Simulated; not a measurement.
Consider the cleavage of the Si–Ge bond: `C[NH][GeH2][SiH3]` + `CSBO` → `CSBO[SiH3]` + `C[NH][GeH3]`.

Program: an electronic-structure code. Geometries: PBE0-D4/def2-TZVP. ΔE: electronic, gas phase. CBS: MP2 limit from def2 TZ/QZ plus the TZ coupled-cluster correction, frozen cores. DFT in def2-TZVPP. For Ge outer-core shells are correlated without core-valence functions, which leaves a few kJ/mol of doubt a bond. Scalar relativity is left out up to krypton. Each species was taken in one conformer, which may not be the lowest.

```json
{"level": "PBE-D4", "ΔE (kJ/mol)": "-50.8"}
{"level": "MP2/def2-TZVPP", "ΔE (kJ/mol)": "-79.0"}
{"level": "HF/def2-QZVPP", "ΔE (kJ/mol)": "-101.5"}
{"level": "SCS-MP2/def2-QZVPP", "ΔE (kJ/mol)": "-85.2"}
```

Task: What does CCSD(T)/CBS give? (Best estimate.)

Result: the program gave: -74.3 kJ/mol. The listed levels differ from it by 23.5, -4.7, -27.2, -10.9 kJ/mol.

Largest T1 diagnostic among the species: 0.013.

From PBE to PBE0 (25 % exact exchange), in def2-TZVPP and without D4, ΔE moves by −7.6 kJ/mol. In def2-TZVPP, CCSD(T) changes the Hartree–Fock value by +25.4 kJ/mol (the triples alone add +2.8 kJ/mol) and MP2 changes it by +19.9 kJ/mol.

CCSD(T)/CBS has its own doubt, a few kJ/mol and more with outer-core shells, so smaller differences from it don't rank the levels.

Wall times of runs on species here (9 to 13 atoms): PBE-D4/def2-TZVPP single point (4 runs), 1.1 to 3.6 s each; PBE0-D4/def2-TZVP vibrational analysis (3 runs), 1.7 to 2.8 min each. They ran on 2 to 4 threads of various AMD EPYC and Arm Neoverse processors (where recorded). Some hosts were shared, so the times are rough. The program was a development build.
